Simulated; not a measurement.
def2 core potentials replace the inner electrons of Sn.

# [(C2H5Sn)12O14(OH)6]2+ (charge 2, multiplicity 1)

Calculation: PBE-D3(BJ)/def2-SVP.

```yaml
HOMO: -10.45 eV
LUMO: -7.23 eV
HOMO–LUMO gap: 3.22 eV
total_energy: -5026.3395 Ha
```

```xyz
122

Sn     3.4243    -0.3160    -0.2226
Sn     1.7975     2.5186     0.1822
Sn    -1.4729     2.5307    -0.1979
Sn    -3.1039    -0.2992     0.2049
Sn    -1.4779    -3.1365    -0.2094
Sn     1.7955    -3.1487     0.1925
O      2.7466     1.0458     1.3040
O      0.0350     2.6183     1.3167
O     -2.2995     1.2800     1.3282
O     -2.3064    -1.8622     1.3247
O      0.0237    -3.1919     1.3063
O      2.7278    -1.6363     1.2969
Sn     2.1311    -0.3103     2.8767
Sn    -0.8180     1.4111     2.8987
Sn    -0.8171    -2.0063     2.8854
O      0.1585    -0.2934     2.0745
O      1.0812     1.2705     3.9693
O     -1.6461    -0.2971     3.9782
O      1.1440    -1.9961     3.8781
O      2.6171     1.2498    -1.3442
O      0.2859     2.5885    -1.3284
O     -2.4135     1.0387    -1.3168
O     -2.4197    -1.6405    -1.3170
O      0.2910    -3.2282    -1.3262
O      2.6230    -1.8932    -1.3425
Sn     1.1374     1.3869    -2.9074
Sn    -1.8125    -0.3144    -2.8935
Sn     1.1321    -2.0320    -2.9118
O      0.1633    -0.3236    -2.0914
O     -0.7723     1.2884    -3.9706
O     -0.8327    -1.9934    -3.9008
O      1.9544    -0.3165    -3.9983
C      5.5833    -0.2172    -0.2831
C      6.1056     1.1094     0.2633
H      5.8641    -0.3884    -1.3415
H      5.9292    -1.0920     0.3036
H      7.2143     1.1285     0.2255
H      5.7427     1.9731    -0.3297
H      5.8052     1.2747     1.3170
C      2.7919     4.4376     0.2390
C      1.9199     5.5478    -0.3431
H      3.7373     4.2922    -0.3217
H      3.0541     4.6088     1.3022
H      2.4563     6.5181    -0.3021
H      1.6545     5.3587    -1.4022
H      0.9749     5.6717     0.2237
C     -2.5365     4.3807    -0.5483
C     -2.6608     4.6723    -2.0419
H     -1.9727     5.1631    -0.0027
H     -3.5195     4.2608    -0.0508
H     -3.2115     5.6216    -2.2043
H     -1.6698     4.7811    -2.5272
H     -3.2181     3.8757    -2.5755
C     -5.2624    -0.2007     0.2756
C     -5.7936     1.1118    -0.2957
H     -5.5348    -0.3487     1.3397
H     -5.6116    -1.0896    -0.2877
H     -6.9018     1.1310    -0.2460
H     -5.4251     1.9897     0.2726
H     -5.5060     1.2525    -1.3565
C     -2.6501    -4.9512    -0.2733
C     -4.0550    -4.7374     0.2849
H     -2.0644    -5.6960     0.3022
H     -2.6500    -5.2653    -1.3361
H     -4.6295    -5.6857     0.2438
H     -4.0399    -4.4023     1.3411
H     -4.6225    -3.9855    -0.2999
C      2.8630    -4.9913     0.5634
C      3.1769    -5.1431     2.0498
H      3.7697    -4.9498    -0.0721
H      2.2082    -5.7953     0.1720
H      3.7074    -6.1009     2.2296
H      3.8268    -4.3260     2.4208
H      2.2591    -5.1487     2.6711
C      3.9895    -0.2642     4.0019
C      4.3796     1.1297     4.4794
H      4.7279    -0.6966     3.2967
H      3.8659    -0.9857     4.8342
H      5.3735     1.1111     4.9732
H      4.4434     1.8515     3.6392
H      3.6632     1.5279     5.2269
C     -1.7223     2.9957     4.0826
C     -2.3362     4.1095     3.2438
H     -0.9115     3.3572     4.7462
H     -2.4674     2.4841     4.7244
H     -2.7826     4.8897     3.8948
H     -1.5780     4.6065     2.6061
H     -3.1436     3.7284     2.5866
C     -1.7801    -3.5828     4.0296
C     -3.1661    -3.2064     4.5406
H     -1.0774    -3.8475     4.8451
H     -1.8028    -4.4368     3.3227
H     -3.6452    -4.0704     5.0465
H     -3.1248    -2.3865     5.2868
H     -3.8399    -2.8943     3.7160
H      1.5508     2.0663     4.2828
H     -2.5682    -0.3012     4.2973
H      1.1418    -1.9862     4.8553
C      2.0277     3.0055    -4.0523
C      1.0202     4.0649    -4.4851
H      2.5312     2.5250    -4.9150
H      2.8137     3.4110    -3.3836
H      1.5287     4.8972    -5.0147
H      0.2656     3.6549    -5.1869
H      0.4853     4.5048    -3.6180
C     -3.6661    -0.2488    -4.0260
C     -4.0920     1.1627    -4.4135
H     -4.3970    -0.7490    -3.3588
H     -3.5161    -0.9074    -4.9048
H     -5.0777     1.1498    -4.9235
H     -4.1882     1.8221    -3.5261
H     -3.3761     1.6330    -5.1184
C      2.0253    -3.6169    -4.1044
C      2.7357    -4.6723    -3.2658
H      2.7052    -3.1067    -4.8158
H      1.1799    -4.0374    -4.6847
H      3.1680    -5.4604    -3.9168
H      3.5669    -4.2377    -2.6756
H      2.0373    -5.1732    -2.5657
H     -1.2520     2.1194    -4.1504
H     -0.8519    -2.0109    -4.8775
H      2.8502    -0.3100    -4.3855
```
Charge +2, spin multiplicity 1.
